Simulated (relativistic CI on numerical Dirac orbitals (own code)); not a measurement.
**What each ingredient does to the levels of Rf XXVIII**

Base calculation: Dirac-Coulomb-Breit CI, separate exchange-only KLI orbitals for each configuration, a model potential for QED, unscaled Slater integrals.

CI space (outside the closed core [Kr] 4d10 4f14): 5s2 5p6 5d9, 5s2 5p6 5d8 5f, 5s2 5p5 5d10, 5s2 5p6 5d8 6s, 5s2 5p6 5d8 5g, 5s2 5p5 5d9 5f, 5s 5p6 5d10, 5s2 5p6 5d8 6p, 5s2 5p6 5d7 5f 6s, 5s2 5p5 5d9 5g, 5s2 5p6 5d7 6s 6p, 5s 5p6 5d9 5f, 5s2 5p6 5d8 6d, 5s2 5p5 5d9 6s, 5s2 5p6 5d7 6s2, 5s2 5p6 5d6 5f 6s2, 5s2 5p6 5d6 5g 6s2, 5s2 5p5 5d7 5f 6s2. Double excitations out of closed p, d and f shells are left out; levels of such configurations are missing from the list, as are those of other unlisted configurations, and high levels can miss mixing partners.

Variants: (1) non-relativistic limit. Shifts of the energy above 5s2 5p6 5d9 2D_5/2, in cm⁻¹, for the lowest level and the first level of each name with at least 55 % of one term (blank where a level changes its place among those of its configuration and J or its character, or is not in the variant):

```tsv
Level	Base	Δ(1)
5s2 5p6 5d9 2D_5/2	0	0
5s2 5p6 5d9 2D_3/2	183843	-183843
5s2 5p5 5d10 2P°_3/2	1286944	-220595
5s2 5p6 5d8 5f 4I°_15/2	1364123	-44962
5s2 5p6 5d8 5f 4H°_13/2	1376118	-51062
5s2 5p6 5d8 6s 4F_9/2	1417715	+664182
5s2 5p6 5d8 6s 2F_7/2	1433801	
5s2 5p6 5d8 5f 4F°_3/2	1484382	
5s2 5p6 5d8 5f 4I°_11/2	1512794	
5s2 5p6 5d8 5f 2K°_13/2	1527775	
5s2 5p6 5d8 5f 2K°_15/2	1566897	-216954
5s2 5p6 5d8 5f 2I°_11/2	1577005
```

At this charge energies of transitions that change n are usually good to better than 1 %, and those within a shell (Δn = 0) to a few per cent.

Ionisation energy from the two ground configurations alone: base 824.65 eV. The NIST ASD value (theoretical) is 825 eV.

LS names give the leading component of a level, which can be under half, so a name can repeat, a term be missing and a line seem to break the LS rules.

Timing: of two timed runs behind this, the shorter took 3.4 s of wall time and the longer 4.6 s, on one thread of Arm Neoverse N1. The hosts were shared, so the times are rough.
